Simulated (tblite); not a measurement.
Parent: `[N:1]#[C:2][CH2:3][C@@H:4]([SiH3:5])[CH2:6][Cl:7]` with C2–C3–C4–Si5 -61°, C3–C4–C6–Cl7 63°, C4H8ClNSi.

The geometries are computed with GFN2-xTB (gas phase). One conformer each, not checked by frequencies here.

```csv
coordinate of the parent,value
N1≡C2,1.144 Å
C2–C3,1.439 Å
C3–C4,1.537 Å
C4–Si5,1.921 Å
C4–C6,1.514 Å
C6–Cl7,1.797 Å
N1–C2–C3,179.0°
C2–C3–C4,111.7°
C3–C4–Si5,111.8°
C3–C4–C6,110.7°
Si5–C4–C6,110.6°
C4–C6–Cl7,111.5°
```

Problem. How does the shared frame change in `[CH3:1][C@H:2]([SiH3:3])[CH2:4][C:5]#[N:6]` with C1–C2–C4–C5 -64°, C4H9NSi? Atoms pair as N1 = N6, C2 = C5, C3 = C4, C4 = C2, Si5 = Si3, C6 = C1 (parent first).

Solution. 
| parent | relative | value in the relative | change |
| --- | --- | --- | --- |
| N1≡C2 | N6≡C5 | 1.144 Å | 0.000 |
| C2–C3 | C5–C4 | 1.440 Å | +0.001 |
| C3–C4 | C4–C2 | 1.538 Å | +0.001 |
| C4–Si5 | C2–Si3 | 1.913 Å | -0.008 |
| C4–C6 | C2–C1 | 1.527 Å | +0.013 |
| N1–C2–C3 | N6–C5–C4 | 178.2° | -0.8 |
| C2–C3–C4 | C5–C4–C2 | 110.8° | -0.9 |
| C3–C4–Si5 | C4–C2–Si3 | 110.7° | -1.1 |
| C3–C4–C6 | C4–C2–C1 | 110.1° | -0.6 |
| Si5–C4–C6 | Si3–C2–C1 | 111.7° | +1.1 |

Of the parent's bonds, C4–C6 changes most (+0.013 Å). Point group C1 → C1.

Problem. How does the shared frame change in `[CH:1]#[C:2][SiH2:3][C@H:4]([CH2:5][Cl:6])[CH2:7][C:8]#[N:9]` with C2–Si3–C4–C5 -65°, Si3–C4–C5–Cl6 172°, Si3–C4–C7–C8 59°, C6H8ClNSi? Atoms pair as N1 = N9, C2 = C8, C3 = C7, C4 = C4, Si5 = Si3, C6 = C5, Cl7 = Cl6 (parent first).

Solution. 
| parent | relative | value in the relative | change |
| --- | --- | --- | --- |
| N1≡C2 | N9≡C8 | 1.144 Å | 0.000 |
| C2–C3 | C8–C7 | 1.438 Å | -0.001 |
| C3–C4 | C7–C4 | 1.536 Å | -0.001 |
| C4–Si5 | C4–Si3 | 1.925 Å | +0.004 |
| C4–C6 | C4–C5 | 1.514 Å | 0.000 |
| C6–Cl7 | C5–Cl6 | 1.797 Å | 0.000 |
| N1–C2–C3 | N9–C8–C7 | 178.7° | -0.3 |
| C2–C3–C4 | C8–C7–C4 | 111.6° | -0.1 |
| C3–C4–Si5 | C7–C4–Si3 | 112.1° | +0.3 |
| C3–C4–C6 | C7–C4–C5 | 110.8° | +0.1 |
| Si5–C4–C6 | Si3–C4–C5 | 110.3° | -0.3 |
| C4–C6–Cl7 | C4–C5–Cl6 | 111.6° | +0.1 |

Of the parent's bonds, C4–Si5 changes most (+0.004 Å). Bonds of the relative outside the shared frame: C1≡C2 1.203, C2–Si3 1.849 Å. Point group C1 → C1.

Problem. How does the shared frame change in `[N:1]#[C:2][CH2:3][C@H:4]([SiH3:5])[CH2:6][F:7]` with C2–C3–C4–Si5 -171°, C3–C4–C6–F7 70°, C4H8FNSi? Atoms pair as N1 = N1, C2 = C2, C3 = C3, C4 = C4, Si5 = Si5, C6 = C6 (parent first).

Solution. 
```csv
parent,relative,value in the relative,change
N1≡C2,N1≡C2,1.144 Å,0.000
C2–C3,C2–C3,1.440 Å,+0.001
C3–C4,C3–C4,1.537 Å,0.000
C4–Si5,C4–Si5,1.920 Å,-0.001
C4–C6,C4–C6,1.521 Å,+0.007
N1–C2–C3,N1–C2–C3,177.8°,-1.2
C2–C3–C4,C2–C3–C4,110.8°,-0.9
C3–C4–Si5,C3–C4–Si5,110.9°,-0.9
C3–C4–C6,C3–C4–C6,110.0°,-0.7
Si5–C4–C6,Si5–C4–C6,111.0°,+0.4
```

Of the parent's bonds, C4–C6 changes most (+0.007 Å). Bonds of the relative outside the shared frame: C6–F7 1.378 Å. Point group C1 → C1.

Run times: 4 timed runs behind this (GFN2-xTB geometry optimisation; inputs of 15 to 17 atoms) took 0.42 to 1 s of wall time each, on one thread of Arm Neoverse N1. The hosts were shared with other jobs.
